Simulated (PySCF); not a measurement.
## Two-component Hartree-Fock for Bh⁹³⁺ (bohrium, charge +93)

Start: [Ne] 3s2 3p2; 3p1/2 filled at m_j = -1/2, +1/2. Calculated with PySCF 2.14 in an even-tempered Gaussian basis (17 s from 44 bohr⁻², ratio 2.4; 15 p from 58 bohr⁻², ratio 2.4; 4 d from 190 bohr⁻², ratio 2.6; 4 f from 280 bohr⁻², ratio 2.6): generalised Hartree-Fock with the X2C-1e Hamiltonian and a Gaussian nucleus; one run each with spin-orbit coupling (SO) switched off, then screened by Boettger's factors.

| spinor shell | electrons | ε, spin-free (eV) | ε, screened SO (eV) | weight of nominal j (screened SO) | rms radius, screened SO (bohr) |
| --- | --- | --- | --- | --- | --- |
| 1s1/2 | 2 | -180183.2 | -179912.9 | 1.000 | 0.0118 |
| 2s1/2 | 2 | -43660.6 | -43559.4 | 1.000 | 0.0478 |
| 2p1/2 | 2 | -36126.1 | -42644.8 | 1.000 | 0.0393 |
| 2p3/2 | 4 | -36126.1 | -34080.2 | 1.000 | 0.0506 |
| 3s1/2 | 2 | -17398.1 | -17363.4 | 1.000 | 0.118 |
| 3p1/2 | 2 | -15306.3 | -17047.2 | 1.000 | 0.110 |

| quantity | spin-free | screened SO |
| --- | --- | --- |
| E (hartree) | -28434.70459 | -28761.14379 |
| M_J | 0 | 0 |
| ⟨J²⟩ | 2.000 | 0.000 |
| ⟨L²⟩ | 2.000 | 1.425 |
| ⟨S²⟩ | 2.000 | 1.425 |

Breit and QED terms are absent; they matter most for the inner s and p1/2 levels.

Densities and radii are taken from the X2C orbitals without a picture-change correction, which distorts them close to the nucleus.

Without spin-orbit coupling the j labels of p, d and f shells carry no meaning; the spin-free column gives the mean over the occupied spinors of each nl shell.

Timing: of two timed runs behind this, the shorter took 4.6 s of wall time and the longer 7.9 s, on one thread of AMD EPYC 7R13. The hosts were shared with other jobs, which can slow a run. Work shared with other runs, such as the integrals, isn't counted.
